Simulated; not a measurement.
`C[O][Sb]([F])[SiH3]` → `C[O][SbH][F]` + `[SiH2]` at 700 K and 1 bar (silylene loss).

Gas-phase electronic energies from the program, PBE0-D4/def2-TZVP geometries. CCSD(T)/CBS adds triple-zeta CCSD(T) − MP2 to the extrapolated MP2 energy (def2 sets, frozen cores). This one scheme is used for every species. Elements past krypton have def2 core potentials. For Sb outer-core shells are correlated without core-valence functions, which leaves a few kJ/mol of doubt a bond. Each species was taken in one conformer, which may not be the lowest.

```json
{"species": "`C[O][Sb]([F])[SiH3]`", "CCSD(T)/CBS energy (Eh)": "-745.74684", "H − E (kJ/mol)": "268.3", "S (J/(mol·K))": "537.5"}
{"species": "`C[O][SbH][F]`", "CCSD(T)/CBS energy (Eh)": "-455.46005", "H − E (kJ/mol)": "194.7", "S (J/(mol·K))": "425.1"}
{"species": "`[SiH2]`", "CCSD(T)/CBS energy (Eh)": "-290.19011", "H − E (kJ/mol)": "56.3", "S (J/(mol·K))": "240.4"}
```

H − E and S are ideal-gas, rigid-rotor, harmonic terms from PBE0-D4/def2-TZVP, for one conformer and one mirror image of each species. 1 Eh = 2625.50 kJ/mol, R = 8.31446 J/(mol·K).

By hand: ΔE, ΔH, ΔS and ΔG.

ΔE = (-455.46005) + (-290.19011) − (-745.74684) = 0.09668 Eh = 253.8 kJ/mol. Δ(H − E) = 194.7 + 56.3 − 268.3 = -17.3, so ΔH = 236.5 kJ/mol. ΔS = 425.1 + 240.4 − 537.5 = 128.0 J/(mol·K). ΔG = 236.5 − 700 × (128.0)/1000 = 146.9 kJ/mol.

By hand: the equilibrium constant, and the temperature at which ΔG would vanish if ΔH and ΔS stayed fixed.

log₁₀ K = −ΔG/(RT ln 10) = -11.0. ΔG = 0 at ΔH/ΔS = 1848 K.

The number of gas molecules changes by +1, which sets the sign of ΔS. A doubt of 5 kJ/mol in ΔE shifts log₁₀ K by 0.4 here. Other conformers and mirror images would add mixing entropy, several J/(mol·K) or more a flexible species. These are equilibria of isolated gas molecules and say nothing of rates. Largest T1 diagnostic: 0.015 (customary marks: 0.02 for closed shells, 0.045 for open ones).

Wall-clock times of runs on species here (3 to 11 atoms): PBE0-D4/def2-TZVP relaxation (3 runs), 1.3 to 58 s each; PBE0-D4/def2-TZVP vibrational analysis (3 runs), 0.9 s to 3 min each. They ran on 2 to 4 threads of Intel Xeon Platinum 8488C (where recorded). Some hosts were shared, and the program was a development build.
